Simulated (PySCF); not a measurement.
Two-component Hartree-Fock for Am⁷⁸⁺ (americium, charge +78)

Start: [Ne] 3s2 3p5; 3p1/2 filled at m_j = -1/2, +1/2; 3p3/2 filled at m_j = -1/2, +1/2, +3/2. Calculated with PySCF 2.14 in an even-tempered Gaussian basis (17 s from 31 bohr⁻², ratio 2.4; 15 p from 41 bohr⁻², ratio 2.4; 4 d from 140 bohr⁻², ratio 2.6; 4 f from 210 bohr⁻², ratio 2.6): generalised Hartree-Fock with the X2C-1e Hamiltonian and a Gaussian nucleus; one run each with spin-orbit coupling (SO) switched off, then screened by Boettger's factors.

```tsv
spinor shell	electrons	ε, spin-free (eV)	ε, screened SO (eV)	weight of nominal j (screened SO)	rms radius, screened SO (bohr)
1s1/2	2	-132941.3	-132841.2	1.000	0.0145
2s1/2	2	-30888.1	-30855.2	1.000	0.0583
2p1/2	2	-26677.2	-30070.6	1.000	0.0486
2p3/2	4	-26677.2	-25493.9	1.000	0.0582
3s1/2	2	-12205.7	-12195.1	1.000	0.142
3p1/2	2	-10991.4	-11887.8	1.000	0.134
3p3/2	3	-10991.4	-10667.2	1.000	0.150
```

| quantity | spin-free | screened SO |
| --- | --- | --- |
| E (hartree) | -22546.41141 | -22659.45707 |
| M_J | 3/2 | 3/2 |
| ⟨J²⟩ | 3.750 | 3.750 |
| ⟨L²⟩ | 2.000 | 2.149 |
| ⟨S²⟩ | 0.750 | 0.900 |

Each row is a mean over spinors that exchange with the open shell spreads.

Breit and QED terms are absent; they matter most for the inner s and p1/2 levels.

Densities and radii are taken from the X2C orbitals without a picture-change correction, which distorts them close to the nucleus.

Without spin-orbit coupling the j labels of p, d and f shells carry no meaning; the spin-free column gives the mean over the occupied spinors of each nl shell.
